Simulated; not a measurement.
`COB(F)F` and `COBF` differ in one atom or group.

PBE0-D4/def2-TZVP geometries, multiplicity 1. Each molecule was computed in one conformer, which needn't be the lowest.

```tsv
property	`COB(F)F`
LUMO energy (B3LYP/def2-TZVPP) / eV	0.39
HOMO–LUMO gap (PBE/def2-TZVPP) / eV	7.76
zero-point energy (PBE0-D4/def2-TZVP) / kJ/mol	138.9
HOMO–LUMO gap (ωB97M-V/def2-TZVPP) / eV	13.84
ideal-gas entropy at 298 K and 1 bar (rigid rotor, harmonic PBE0-D4/def2-TZVP) / J/(mol·K)	317
size of the dipole moment (PBE/def2-TZVPP) / D	2.27
```

Question: What does the change do to each property? (Estimate.)

Answer: The calculation gave: 
| property | `COBF` | shift |
| --- | --- | --- |
| LUMO energy (B3LYP/def2-TZVPP) / eV | 0.10 | -0.29 |
| HOMO–LUMO gap (PBE/def2-TZVPP) / eV | 7.14 | -0.62 |
| zero-point energy (PBE0-D4/def2-TZVP) / kJ/mol | 153.6 | 14.7 |
| HOMO–LUMO gap (ωB97M-V/def2-TZVPP) / eV | 13.88 | 0.04 |
| ideal-gas entropy at 298 K and 1 bar (rigid rotor, harmonic PBE0-D4/def2-TZVP) / J/(mol·K) | 291 | -26 |
| size of the dipole moment (PBE/def2-TZVPP) / D | 2.42 | 0.15 |

With PBE0 the HOMO rises by 0.12 eV and the LUMO falls by 0.38 eV, so the gap narrows by about 0.50 eV. PBE moves the HOMO by 0.05 eV and ωB97M-V by 0.12 eV. Dipoles are sizes alone; their direction can turn. Modes under 60 cm⁻¹, often nearly free rotors, make the harmonic entropy too high.

B3LYP here is the variant with VWN-RPA as its local correlation; programs differ in this.

Positive LUMOs are unbound, so they and the gaps depend on the basis.

Wall-clock times of runs on species here (8 atoms): PBE0-D4/def2-TZVPP single point (2 runs), 2 to 2.8 s each; B97M-V/def2-TZVPP single point (2 runs), 5.5 to 10 s each; wB97M-V/def2-TZVPP single point (2 runs), 9.6 to 11 s each; PBE0-D4/def2-TZVP relaxation (2 runs), 15 to 45 s each; PBE0-D4/def2-TZVP vibrational analysis (2 runs), 1.7 to 1.9 min each. They ran on 2 threads (processor not recorded). The program was a development build.
